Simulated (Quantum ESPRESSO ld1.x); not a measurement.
These are the eigenvalues of the occupied orbitals of an atom or ion with whole-number occupations (eV). All-electron calculation, scalar-relativistic Kohn-Sham, LDA (Slater exchange, Perdew-Wang correlation), spin-polarised, spherical densities, point nucleus. Program: ld1.x of Quantum ESPRESSO 7.5.

1s up: -157996
1s down: -157995
2s up: -33928.6
2s down: -33921.7
2p up: -27571.6
2p down: -27565.3
3s up: -11513.6
3s down: -11508.7
3p up: -9777.71
3p down: -9772.44
3d up: -8587.30
3d down: -8580.64
4s up: -5376.12
4s down: -5359.68
4p up: -4745.86
4p down: -4729.68
4d up: -4273.35

Which element is it, and in what charge state? The configuration may be excited. Open shells, if any, are filled with parallel spins first.

Answer. Z = 103, lawrencium, charge +63: Lr63+ in [Kr] 4d4. The list shows which subshells hold electrons but not how many an open one holds; the 1s level, -5806.2 hartree, gives Z - s = 107.8 by -(Z - s)^2/2, which with screening and relativity narrows Z to a few neighbours, and the depths of the outer levels then fix element, charge and occupations together.

Time and hardware: the run behind this took 1.5 s of wall time on one thread (processor not recorded).
